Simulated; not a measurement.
Relaxations of different proposals for one formula. C2H7Si, drawn as C[SiH]C. Multiplicity 2 throughout.

Atoms are numbered as in this geometry, which each start damages in one way:

```xyz
10

C     -1.5623     0.2119     0.1830
Si     0.0081    -0.8642     0.2632
C      1.5738     0.1743    -0.0173
H     -1.5291     0.8747    -0.6810
H     -2.4508    -0.4047     0.0908
H     -1.6789     0.8284     1.0701
H     -0.0570    -1.9942    -0.6679
H      1.6837     0.4338    -1.0703
H      2.4708    -0.3628     0.2813
H      1.5418     1.1027     0.5483
```
Charge 0, spin multiplicity 2.

A. all coordinates scaled by 1.25
B. all coordinates scaled by 0.88
C. positions of C1 and Si2 exchanged
D. positions of Si2 and C3 exchanged
E. bond C3-H10 stretched by 0.5 A

Task: Say which proposals end with the intended bond graph after optimisation with B3LYP (VWN5)/def2-TZVP, unrestricted.

Result: A, B, E. The others end as: C → C[CH][SiH3]; D → C[CH][SiH3].

```tsv
	first stationary point	ΔE (kcal/mol)
A	minimum	0.0
B	minimum	0.0
C	very flat minimum	16.8
D	minimum	16.8
E	minimum	0.0
```

ΔE is the electronic energy of the final structure above the lowest one found. Bonds are judged by distance (1.2 times the sum of covalent radii, 1.32 for bridging hydrogen, 1.5 where pieces are held stiffly; atoms across a flat four-ring of two O, N, S or halogen bridges, and doubly bridged s-block atoms, are not joined). These are local relaxations, not a global search.
